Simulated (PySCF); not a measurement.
**Telling isomers of C6H6F2 apart by NMR**

PySCF 2.14 calculation with GFN2-xTB structure, B3LYP/pcJ-1 coupling constants (spin–dipole term left out of most H,H and C,H couplings) and NMR shieldings at PBE0/pcSseg-1/GIAO; in vacuum, no relativistic terms, one computed conformer, averaged over atoms made equivalent by symmetry, fast rotation or ring inversion.

Chemical shifts δ = σref − σ; 1H, 13C against TMS, all at this level. Multiplet labels drop J under 1 Hz and among equivalent protons, and merge close values. Unscaled 3J(H,H) run several per cent high. Splittings of carbon signals by F and P are missing where no couplings were computed. Where no couplings were computed, multiplicities follow the n + 1 count of equivalent neighbours, and m marks all less simple cases (inequivalent or close neighbours, rings, F or P nearby). One-bond C–F couplings are unscaled and too large by tens of Hz. Shifts are as computed. Against solution values, carbons near 30 ppm lie about +3 ppm off and those near 130 ppm about +5 ppm. Of 1309 compounds with measured shifts, 239 miss one by over three times the rms of a fit or turn the order of signals round; such compounds aren't used in these exercises.

(1) Tabulate the signals of `FC(F)=CC1=CCC1`, `C/C(F)=C1\C=C(F)C1`, `C=C/C(F)=C\C=C/F`, `FC1=C(F)CCC=C1` and their relative energies.

(2) What is the quickest way to tell C/C(F)=C1\C=C(F)C1 from C=C/C(F)=C\C=C/F?

(3) What is the quickest way to tell FC(F)=CC1=CCC1 from C/C(F)=C1\C=C(F)C1?

(4) What is the quickest way to tell FC(F)=CC1=CCC1 from FC1=C(F)CCC=C1?

Results:

(1) 
| SMILES | carbon types | δC | δH | E rel. (kcal/mol) |
| --- | --- | --- | --- | --- |
| FC(F)=CC1=CCC1 | 2×C 2×CH 2×CH2 | 172.9, 145.8, 139.8, 84.8, 32.2, 30.5 | 6.26 (t, 1H), 5.19 (m, 1H), 2.80 (m, 2H), 2.58 (m, 2H) | 19.0 |
| C/C(F)=C1\C=C(F)C1 | 3×C 1×CH 1×CH2 1×CH3 | 168.7, 156.1, 112.9, 112.1, 40.5, 18.3 | 5.16 (m, 1H), 3.40 (m, 2H), 2.12 (m, 3H) | 20.8 |
| C=C/C(F)=C\C=C/F | 1×C 4×CH 1×CH2 | 167.3, 158.9, 130.6, 124.7, 111.3, 110.2 | 6.83 (m, 1H), 6.68 (m, 1H), 6.61 (m, 1H), 6.08 (m, 1H), 5.68 (m, 1H), 5.67 (m, 1H) | 15.0 |
| FC1=C(F)CCC=C1 | 2×C 2×CH 2×CH2 | 153.3, 149.7, 130.5, 129.5, 28.5, 27.7 | 6.19 (m, 1H), 5.76 (m, 1H), 2.62 (m, 2H), 2.39 (m, 2H) | 0.0 |

Energies are electronic energies at PBE0/pcSseg-1 on these geometries, without zero-point or thermal terms, each for the one conformer computed, which needn't be the lowest.

(2) Both give the same number of carbon signals, but DEPT or the intensities differ. The first has an allylic sp3 CH2 at 40.5 ppm, the second a terminal =CH2 carbon at 124.7 ppm. Their most deshielded carbons lie at 168.7 and 167.3 ppm. In the proton spectra the most deshielded non-exchanging signals are 5.16 (m, 1H) and 6.83 (m, 1H).

(3) Both give the same number of carbon signals, but DEPT or the intensities differ. The first has an alkene CH at 84.8 ppm, the second an allylic methyl carbon (CH3) at 18.3 ppm. Their most deshielded carbons lie at 172.9 and 168.7 ppm. In the proton spectra the most deshielded non-exchanging signals are 6.26 (t, 1H) and 5.16 (m, 1H).

(4) Both give the same number of carbon signals, with the same numbers of each carbon type, so the positions decide. The first has an alkene CH at 84.8 ppm, the second an alkene CH at 129.5 ppm. Their most deshielded carbons lie at 172.9 and 153.3 ppm.

Wall times with 14 atoms in the input: PBE0/pcSseg-1 NMR shielding (4 runs), 17 to 42 s each; B3LYP/pcJ-1 indirect spin-spin coupling, 2.2 min. They ran on one thread of various Arm Neoverse processors. This isn't a like-for-like benchmark. The hosts were shared, so the times are rough.
